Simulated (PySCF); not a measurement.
C₄H₅Si, charge +1, singlet, at a GFN2-xTB geometry (a state made from the parent by changing its charge); CCSD(T)/STO-3G in PySCF.

PySCF was given this input:
```python
from pyscf import gto, scf, cc

mol = gto.M(
    atom='''
C     0.21717987   -0.91449073   -0.59601318
C    -0.92228953   -1.40677613   -0.29209703
C    -1.35098049    0.04650264   -0.27540255
C    -0.59871483    1.03462980    0.25880565
Si    1.21657692    0.45676044    0.37111986
H    -1.56751775   -2.25784208   -0.31477728
H    -2.30619325    0.20480184   -0.76405178
H    -0.96352149    2.05258159    0.23580787
H     2.06567927    1.22453648   -0.52124723
H     1.66830616   -0.17791733    1.59683304
''',
    basis='sto-3g',
    charge=1,
    verbose=4,
)

mf = scf.RHF(mol)
mf.kernel()

mycc = cc.CCSD(mf)
mycc.kernel()
et = mycc.ccsd_t()
print('E(CCSD(T)) = %.10f' % (mycc.e_tot + et))
```

What the program printed (banner, timings and long lists left out):

```
PySCF version 2.14.0

[INPUT] verbose = 4
[INPUT] num. atoms = 10
[INPUT] num. electrons = 42
[INPUT] charge = 1
[INPUT] spin (= nelec alpha-beta = 2S) = 0
[INPUT] symmetry False subgroup None
[INPUT] Mole.unit = angstrom
[INPUT] Symbol           X                Y                Z      unit          X                Y                Z       unit  Magmom
[...]
nuclear repulsion = 191.904647477071
number of shells = 22
number of NR pGTOs = 102
number of NR cGTOs = 34
basis = sto-3g
ecp = {}

******** <class 'pyscf.scf.hf.RHF'> ********
method = RHF
initial guess = minao
damping factor = 0
level_shift factor = 0
DIIS = <class 'pyscf.scf.diis.CDIIS'>
diis_start_cycle = 1
diis_space = 8
diis_damp = 0
SCF conv_tol = 1e-09
SCF conv_tol_grad = None
SCF max_cycles = 50
direct_scf = True
direct_scf_tol = 1e-13
Set gradient conv threshold to 3.16228e-05
Initial guess from minao.
init E= -439.001665175462
[...]
cycle= 1 E= -437.711923761078  delta_E= 1.29  |g|= 0.328  |ddm|= 4.07
[...]
cycle= 2 E= -437.759290500507  delta_E= -0.0474  |g|= 0.128  |ddm|= 0.635
[...]
cycle= 3 E= -437.764923392637  delta_E= -0.00563  |g|= 0.0506  |ddm|= 0.218
[...]
cycle= 4 E= -437.766289091793  delta_E= -0.00137  |g|= 0.0138  |ddm|= 0.0976
[...]
cycle= 5 E= -437.766453731958  delta_E= -0.000165  |g|= 0.00694  |ddm|= 0.033
[...]
cycle= 6 E= -437.766492165629  delta_E= -3.84e-05  |g|= 0.00286  |ddm|= 0.0153
[...]
cycle= 7 E= -437.766503646936  delta_E= -1.15e-05  |g|= 0.0008  |ddm|= 0.0122
[...]
cycle= 8 E= -437.766504146486  delta_E= -5e-07  |g|= 0.000247  |ddm|= 0.00219
[...]
cycle= 9 E= -437.766504211693  delta_E= -6.52e-08  |g|= 7.46e-05  |ddm|= 0.000904
[...]
cycle= 10 E= -437.766504218602  delta_E= -6.91e-09  |g|= 2.89e-05  |ddm|= 0.000259
[...]
cycle= 11 E= -437.766504220095  delta_E= -1.49e-09  |g|= 1.07e-05  |ddm|= 0.000138
[...]
cycle= 12 E= -437.766504220291  delta_E= -1.96e-10  |g|= 3.72e-06  |ddm|= 5.05e-05
[...]
Extra cycle  E= -437.766504220309  delta_E= -1.76e-11  |g|= 2.42e-06  |ddm|= 8.82e-06
converged SCF energy = -437.766504220309

******** <class 'pyscf.cc.ccsd.CCSD'> ********
CC2 = 0
CCSD nocc = 21, nmo = 34
max_cycle = 50
direct = 0
conv_tol = 1e-07
conv_tol_normt = 1e-05
diis_space = 6
diis_start_cycle = 0
diis_start_energy_diff = 1e+09
Init t2, MP2 energy = -438.058611142631  E_corr(MP2) -0.292106922322383
Init E_corr(CCSD) = -0.292106922326823
cycle = 1  E_corr(CCSD) = -0.324083105586173  dE = -0.0319761833  norm(t1,t2) = 0.0739645
cycle = 2  E_corr(CCSD) = -0.33964638787525  dE = -0.0155632823  norm(t1,t2) = 0.0332418
cycle = 3  E_corr(CCSD) = -0.349748194200242  dE = -0.0101018063  norm(t1,t2) = 0.0176028
cycle = 4  E_corr(CCSD) = -0.351445198850955  dE = -0.00169700465  norm(t1,t2) = 0.00536114
cycle = 5  E_corr(CCSD) = -0.351121724726587  dE = 0.000323474124  norm(t1,t2) = 0.00217057
cycle = 6  E_corr(CCSD) = -0.351102586270476  dE = 1.91384561e-05  norm(t1,t2) = 0.000622429
cycle = 7  E_corr(CCSD) = -0.351102955936552  dE = -3.69666076e-07  norm(t1,t2) = 0.000275782
cycle = 8  E_corr(CCSD) = -0.351101314239783  dE = 1.64169677e-06  norm(t1,t2) = 8.59376e-05
cycle = 9  E_corr(CCSD) = -0.351101376236764  dE = -6.19969804e-08  norm(t1,t2) = 3.8827e-05
cycle = 10  E_corr(CCSD) = -0.351101554861057  dE = -1.78624294e-07  norm(t1,t2) = 1.24129e-05
cycle = 11  E_corr(CCSD) = -0.351101030296038  dE = 5.24565019e-07  norm(t1,t2) = 4.80291e-06
cycle = 12  E_corr(CCSD) = -0.351100762134377  dE = 2.6816166e-07  norm(t1,t2) = 2.10883e-06
cycle = 13  E_corr(CCSD) = -0.351100647885219  dE = 1.14249158e-07  norm(t1,t2) = 9.60208e-07
cycle = 14  E_corr(CCSD) = -0.351100638806217  dE = 9.07900299e-09  norm(t1,t2) = 4.28282e-07
CCSD converged
E(CCSD) = -438.117604859115  E_corr = -0.3511006388062165
CCSD(T) correction = -0.00881618679781548
E(CCSD(T)) = -438.1264210459
```
